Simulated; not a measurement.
Reactions of `C[O][AlH][CH2]Cl`.

Isolated molecules relaxed with PBE0-D4/def2-TZVP; ΔE leaves out vibrations. CCSD(T)/CBS is the MP2 limit (def2-TZVPP, def2-QZVPP) plus CCSD(T) − MP2 in def2-TZVPP, frozen cores. This one scheme is used for every species. DFT in def2-TZVPP. def2 core potentials past Kr. For Ge, Hf, Se outer-core shells are correlated without core-valence functions, which leaves a few kJ/mol of doubt a bond. Scalar relativity is left out up to krypton. One conformer a species, not always the lowest. Close contacts that the SMILES don't draw, and that count in the energies: Cl···Al 2.55 Å in `C[O][AlH][CH2]Cl`.

| reaction | PBE-D4 (kJ/mol) | PBE0-D4 (kJ/mol) | r2SCAN-D4 (kJ/mol) | CCSD(T)/CBS(def2) (kJ/mol) |
| --- | --- | --- | --- | --- |
| `C[O][AlH][CH2]Cl` + `N[SiH3]` → `N[SiH2]CCl` + `C[O][AlH2]` | 4 | 3 | 8 | 2 |
| `C[O][AlH][CH2]Cl` + `[OH][Hf]([OH])([SeH])[SeH]` → `Cl[CH2][AlH][SeH]` + `C[O][Hf]([OH])([OH])[SeH]` | -19 | -19 | -12 | -18 |
| `C[O][AlH][CH2]Cl` + GeH₄ → `C[O][AlH][GeH3]` + `CCl` | -33 | -33 | -25 | -29 |
| `C[O][AlH][CH2]Cl` + `C#CC` → `C#CCCCl` + `C[O][AlH2]` | 44 | 41 | 48 | 39 |

Largest T1 diagnostic: 0.014, for `C[O][Hf]([OH])([OH])[SeH]`.

Wall times of runs on species here (5 to 12 atoms): PBE-D4/def2-TZVPP single point (12 runs), 0.65 to 11 s each; CCSD(T)/def2-QZVPP single point (3 runs), 28 to 49 s each. They ran on 2 to 4 threads of various AMD EPYC, Arm Neoverse and Intel Xeon processors (where recorded). Some hosts were shared, so the times are rough. The program was a development build.
